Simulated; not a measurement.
Reactions of CH₃BrFIn (`[CH3][In]([F])[Br]`).

Calculated with an electronic-structure code (gas phase, PBE0-D4/def2-TZVP geometries, no zero-point term in ΔE). CBS: MP2 limit from def2 TZ/QZ plus the TZ coupled-cluster correction, frozen cores. This one scheme is used for every species. def2 core potentials past Kr. For Br, I, In outer-core shells are correlated without core-valence functions, which leaves a few kJ/mol of doubt a bond. Scalar relativity is left out up to krypton. Each species was taken in one conformer, which may not be the lowest.

Task: Order these by ΔE at CCSD(T)/CBS, lowest first. (Best estimate.)
A. `[CH3][In]([F])[Br]` + HI → `[CH3][In]([F])[I]` + HBr
B. `[CH3][In]([F])[Br]` + H₂O → `[OH][In]([F])[Br]` + CH₄
C. `[CH3][In]([F])[Br]` + HCl → `[CH3][In]([F])[Cl]` + HBr
D. `[CH3][In]([F])[Br]` + H₂S → `[CH3][In]([SH])[Br]` + H–F
E. `[CH3][In]([F])[Br]` + `O[SiH3]` → `[CH3][In]([F])[O][SiH3]` + HBr
F. `[CH3][In]([F])[Br]` + HBr → `[CH3][In]([Br])[Br]` + H–F
G. `[CH3][In]([F])[Br]` + CH₃OH → `C[O][In]([CH3])[F]` + HBr
H. `[CH3][In]([F])[Br]` + HCl → `[CH3][In]([Cl])[Br]` + H–F

Result: F (-78.2 kJ/mol), H (-58.2 kJ/mol), D (-33.6 kJ/mol), B (-22.2 kJ/mol), A (-13.3 kJ/mol), C (+19.8 kJ/mol), E (+86.4 kJ/mol), G (+106.6 kJ/mol).

Largest T1 diagnostic: 0.016, for `C[O][In]([CH3])[F]`.

Wall-clock times of runs on species here: PBE0-D4/def2-TZVP vibrational analysis (18 runs), 0.8 s to 5 min each. They ran on 2 to 4 threads of various AMD EPYC and Arm Neoverse processors (where recorded), plus one NVIDIA H100 GPU for one of the runs. Some shared hosts and GPUs; development build.
